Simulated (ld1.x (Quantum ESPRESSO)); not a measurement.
## Pu (Z = 94): what ld1.x (Quantum ESPRESSO) 7.5 does with a changed input

Command:

```bash
ld1.x < Pu.in > Pu.out
```

Input:

```
&input
   title='Pu', zed=94., rel=1, dft='PZ', iswitch=3,
   config='[Rn] 5f6 6d0 7s1 7p0',
   nld=4, rlderiv=3.75, eminld=-6.0, emaxld=5.0, deld=0.02
 /
 &inputp
   pseudotype=3, lpaw=.true., tm=.true., lloc=3, rcloc=2.45,
   nlcc=.true., new_core_ps=.true.,
   which_augfun='PSQ', rmatch_augfun=1.15,
   file_pseudopw='Pu.UPF', file_wfcaegen='ae.wfc', file_wfcncgen='nc.wfc', file_beta='beta', file_chi='chi', file_wfcusgen='us.wfc'
 /
8
6S  1  0   2.00   0.00  1.80  2.45  0.0
7S  2  0   1.00   0.00  1.80  2.45  0.0
6P  2  1   6.00   0.00  2.30  2.65  0.0
7P  3  1   0.00   0.00  2.30  2.65  0.0
6D  3  2   0.00   0.00  2.45  3.45  0.0
6D  3  2   0.00   4.25  2.45  3.45  0.0
5F  4  3   6.00   0.00  1.25  1.30  0.0
5F  4  3   0.00   0.70  1.25  1.30  0.0
 &test
   configts(1)='5f6 6s2 6p6 6d0 7s1 7p0'
 /
```

This is an input that runs to its end, with one change: lloc set to 3 without reordering the list of waves.

Task: How does the run end?

Result: The program refuses the input: "ld1_readin: only one local channel".

```
Program LD1 v.7.5

 %%%%%%%%%%%%%%%%%%%%%%%%%%%%%%%%%%%%%%%%%%%%%%%%%%%%%%%%%%%%%%%%%%%%%%%%%%%%%%
     Error in routine ld1_readin (1):
     only one local channel
 %%%%%%%%%%%%%%%%%%%%%%%%%%%%%%%%%%%%%%%%%%%%%%%%%%%%%%%%%%%%%%%%%%%%%%%%%%%%%%

     stopping ...
```
